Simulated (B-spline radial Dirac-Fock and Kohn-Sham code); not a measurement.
Calculated with a radial B-spline solver, using ΔSCF Dirac-Fock with Breit, self-energy and vacuum polarisation, finite nucleus, configuration average. Free atoms and ions in their tabulated ground configurations, energies from the vacuum level.

Q: Order these levels by binding energy, lowest first.
A. Ag²⁺ 4p1/2
B. P⁴⁺ 3s
C. Hf³⁺ 4f5/2
D. Sg⁺ 6p1/2
E. V³⁺ 3p3/2
F. Ba⁵⁺ 5p

A: C (51.94 eV), B (64.57 eV), F (71.65 eV), D (76.81 eV), E (86.34 eV), A (97.43 eV).
